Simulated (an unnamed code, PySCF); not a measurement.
Ga2(mu-F)2(H)4 (F2Ga2H4), SMILES [F][GaH2].[F][GaH2] (of the two monomers; the molecule is their bridged dimer), neutral, multiplicity 1.

The structure is a stationary point at B3LYP-D3(BJ)/def2-SVP. The isomer is the one that the SMILES or the coordinates give; other isomers of the formula were not compared.

Vertical ionisation energy (IE) and electron affinity (EA) in eV. Rows of orbital energies are one-electron estimates. Where ΔSCF, EOM or ADC give a negative EA the extra electron is unbound and the value depends on the basis.

```
level                                                                    IE     EA
--------------------------------------------------------------------  -----  -----
−ε(HOMO), −ε(LUMO), B3LYP/def2-TZVP (PySCF)                            8.59   1.09
−ε(HOMO), −ε(LUMO), PBE/def2-TZVP (PySCF)                               [?]    [?]
ΔSCF, PBE0/def2-TZVPD (unnamed code), final states of multiplicity 2 and 2  10.74  -0.45
ΔSCF, PBE/def2-TZVPD (unnamed code), final states of multiplicity 2 and 2   10.16  -0.26
```

Task: What belongs in the gaps? (The exact figures need the calculation; the answer reports its results.)

Result: 
- −ε(HOMO), −ε(LUMO), PBE/def2-TZVP (PySCF), IE: 7.42
- −ε(HOMO), −ε(LUMO), PBE/def2-TZVP (PySCF), EA: 1.63

Task: What vertical singlet–triplet gap does ΔSCF give with PBE0/def2-TZVPD (unnamed code) and with PBE/def2-TZVPD (unnamed code)? (The exact figures need the calculation; the answer reports its results.)

Result: 6.40 and 5.64 eV (triplet above singlet where positive).
